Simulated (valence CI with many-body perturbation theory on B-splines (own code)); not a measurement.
# Run record, Fr¹⁵⁺

Method: valence CI with perturbative core correlation (CI+MBPT): four valence electrons over a frozen Dirac-Fock core [Xe] 4f14, a basis of 7 s, 7 p, 8 d, 6 f, 4 g, 1 h functions for each j, with the one-electron correlation potential Σ1 (screened to all orders), the two-electron term Σ2, the three-electron term Σ3, Breit, model QED; selected single and double excitations, second order for the rest, scaled by the run's own slope (own B-spline code, finite nucleus).

Command, and the settings that its task file holds:

```sh
python run_cv.py task.json out
```

```
atom Fr  Z=87  mass_number=223  rms_radius_fm=5.6951
core [Xe] 4f14
valence 5d4
avg = 1
basis = M
beyond = 1
breit = 1
cap = 32000
capref = 2200
cscale = 1
de = 0.0
dress = 0
eps = 2e-08
extrap = 1
h = 0.27
hh = 1
l2 = 3
lcore = 6
maxit = 60
n2 = 5
natural = 1
nlev = 190
nno = [4, 4, 5, 4, 3, 1]
nroot = 40
nsp = [3, 3, 3, 2, 1, 0]
pt2 = 1
qed = 1
rpa = 1
s1 = 1
s2 = 1
s3 = 1
screen = 1
tol = 2e-05
whole = 1
```

**Question.** Roughly how long does this run take on one core of Intel(R) Xeon(R) Processor @ 2.30GHz, and how much memory?

**Answer.** 5.4 min on 1 thread of Intel(R) Xeon(R) Processor @ 2.30GHz, with other jobs on the host, peak memory 1.4 GiB.

Log. The first blocks belong to the next ion, which gives the ionisation energy. Fields: 2J, parity (1 odd), roots, reference size, generating configurations, candidates as configurations/state functions, variational space P, stored matrix elements, Davidson steps; e2 is the range of second-order energies in hartree. The first line gives the box (bohr), its intervals, the orbitals and the steps of their self-consistent field. Window is the range of levels sought, series limit the energy at which the first omitted orbital would enter, core excitation an estimate of the first excitation out of the core, left out the lowest levels not solved, and shifts from estimates the range by which levels moved from their first estimate, all in cm⁻¹.

```
rmax 11.8 intervals 62 orbitals 59 references ['5d4', '5d3 6s', '5d3 5f', '5d3 6p'] scf 5 t 2.0
2J=3 par=0 roots 2 ref 37 generators 5 cand 2465/5958 P 877/2185 nnz 0 it 4
2J=3 par=0 roots 2 ref 37 generators 10 cand 3830/9633 P 1286/3272 nnz 2.5e+06 it 5
   second order: generators 21 cand 7019/16848 e2 -0.00002 -0.00001
reference levels 1510, estimated 522, window 917181 1/cm; series limit 1794972, core excitation 637491
2J=0 par=0 roots 8 ref 38 generators 17 cand 14955/34377 P 3254/6399 nnz 4.4e+06 it 5
2J=0 par=0 roots 8 ref 38 generators 43 cand 24712/59459 P 5427/11576 nnz 9.6e+06 it 6
   second order: generators 87 cand 41256/99630 e2 -0.00007 -0.00001
2J=2 par=0 roots 12 ref 80 generators 23 cand 16419/105711 P 1359/6398 nnz 5.7e+06 it 5
2J=2 par=0 roots 12 ref 80 generators 51 cand 26553/164561 P 5062/25659 nnz 5.7e+07 it 7
   second order: generators 105 cand 44110/284474 e2 -0.00013 -0.00003
2J=4 par=0 roots 19 ref 122 generators 23 cand 17883/153005 P 959/6399 nnz 6.4e+06 it 7
2J=4 par=0 roots 19 ref 122 generators 58 cand 29959/259423 P 4691/32000 nnz 1e+08 it 9
   second order: generators 117 cand 48029/440420 e2 -0.00030 -0.00005
2J=8 par=0 roots 14 ref 107 generators 19 cand 15233/166380 P 880/6400 nnz 7e+06 it 7
2J=8 par=0 roots 14 ref 107 generators 49 cand 26371/287548 P 4198/31590 nnz 1.1e+08 it 8
   second order: generators 108 cand 50035/590072 e2 -0.00042 -0.00005
2J=6 par=0 roots 15 ref 116 generators 20 cand 17369/179964 P 847/6394 nnz 6.8e+06 it 7
2J=6 par=0 roots 15 ref 116 generators 50 cand 28411/291737 P 4218/31999 nnz 1.1e+08 it 8
   second order: generators 100 cand 45369/501321 e2 -0.00032 -0.00006
2J=10 par=0 roots 7 ref 73 generators 14 cand 15045/141000 P 1010/6392 nnz 6.5e+06 it 5
2J=10 par=0 roots 7 ref 73 generators 38 cand 23888/222070 P 4484/31070 nnz 9.6e+07 it 9
   second order: generators 78 cand 40121/408195 e2 -0.00020 -0.00006
2J=12 par=0 roots 4 ref 48 generators 9 cand 7828/52945 P 1227/6388 nnz 6.4e+06 it 5
2J=12 par=0 roots 4 ref 48 generators 28 cand 22520/188072 P 4055/23564 nnz 5.7e+07 it 7
   second order: generators 58 cand 33793/302503 e2 -0.00016 -0.00006
2J=4 par=1 roots 37 ref 171 generators 17 cand 9904/82945 P 803/6389 nnz 6.3e+06 it 11
2J=4 par=1 roots 37 ref 171 generators 64 cand 32794/326942 P 3802/31994 nnz 9.7e+07 it 12
   second order: generators 122 cand 46376/452201 e2 -0.00089 -0.00025
2J=8 par=1 roots 35 ref 151 generators 15 cand 10512/97922 P 674/6397 nnz 7.1e+06 it 9
...
2J=14 par=1 roots 10 ref 31 generators 26 cand 15384/144103 P 4225/29778 nnz 1e+08 it 8
   second order: generators 63 cand 28285/264594 e2 -0.00014 -0.00004
2J=16 par=1 roots 5 ref 12 generators 4 cand 3362/19623 P 1201/6398 nnz 6.9e+06 it 5
2J=16 par=1 roots 5 ref 12 generators 18 cand 14338/115855 P 2989/17733 nnz 4.4e+07 it 6
   second order: generators 42 cand 22893/181375 e2 -0.00005 -0.00003
2J=18 par=1 roots 1 ref 2 generators 1 cand 1301/6657 P 1201/5418 nnz 6.7e+06 it 4
2J=18 par=1 roots 1 ref 2 generators 4 cand 5742/37251 P 1561/7294 nnz 1.1e+07 it 4
   second order: generators 16 cand 14905/98184 e2 -0.00005 -0.00005
left out: unestimated 1318051, estimated 964527, shifts from estimates -121 to 94
operators 11.3
```

The Davidson iterations converged.

No measured levels were compared; by estimate terms of the open shell hold to 2 to 4 % of their energy, and close levels can change places. Excitations out of the core, of the other parity, are not computed and may begin above about 63.2 eV (a cautious bound); beyond it only levels of the ground parity were kept, without lifetimes.

```
Valence energy                            : -53.43428 hartree
Ionisation energy                         : 325.36 eV (NIST: 324 ± 3 eV (theoretical))
Reference configurations for the orbitals : 5d4, 5d3 6s, 5d3 5f, 5d3 6p
Radial orbitals                           : 59
Box radius                                : 11.78 bohr
Largest variational space                 : 32000
Lowest levels                             : (5d3/2^4) J=0 0.000, (5d3/2^3 5d5/2) J=1 4.624, (5d3/2^3 5d5/2) J=2 6.773, (5d3/2^3 5d5/2) J=4 7.059, (5d3/2^3 5d5/2) J=3 7.573, (5d3/2^2 5d5/2^2) J=0 [a] 11.120, (5d3/2^2 5d5/2^2) J=4 [a] 11.625, (5d3/2^2 5d5/2^2) J=2 [a] 11.692, (5d3/2^2 5d5/2^2) J=3 [a] 11.946, (5d3/2^2 5d5/2^2) J=5 12.864, (5d3/2^2 5d5/2^2) J=1 13.311, (5d3/2^2 5d5/2^2) J=6 13.536, (5d3/2^2 5d5/2^2) J=4 [b] 14.295, (5d3/2^2 5d5/2^2) J=3 [b] 14.310 eV
```

Levels are named by their leading jj configuration (3d3/2^4 stands for four electrons in 3d with j = 3/2), which in mixed levels can hold well under half, so a name can repeat and another be missing. Letters in brackets count levels of one name in rising energy.
